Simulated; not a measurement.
Species: C₄H₅, charge -1, multiplicity 1. 
Coordinates optimised at B3LYP-D3(BJ)/def2-TZVP:
```xyz
9

C      1.5379    -0.0051     0.0090
C      0.0601     0.0622    -0.0774
C     -0.9936     0.7136     0.3225
C     -1.1045    -0.8448    -0.2461
H      1.8052    -0.9240     0.5511
H      2.0006    -0.0876    -0.9829
H      1.9780     0.8591     0.5226
H     -1.2837     1.3596     1.1448
H     -1.4989    -0.7628    -1.2838
```
Charge -1, spin multiplicity 1.

Parts of the frozen-core correlation energy in cc-pVDZ (hartree). Frozen orbitals: 4; correlated occupied orbitals by spin: 11 and 11; virtual: 66 and 66.

In the largest basis the Hartree-Fock reference is not the lowest determinant (it is unstable), so HF and MP2 rows are strained. 

| term | value |
|---|---|
| reference (HF) | -154.16169 |
| MP2 opposite-spin | -0.41776 |
| MP2 same-spin | … |
| CCSD correlation | … |
| (T) | … |
| T1 diagnostic | 0.013 |
| largest doubles amplitude | 0.050 |

Q: What belongs in the gaps?

A: 
- MP2 same-spin, value: -0.13731
- CCSD correlation, value: -0.59238
- (T), value: -0.02415
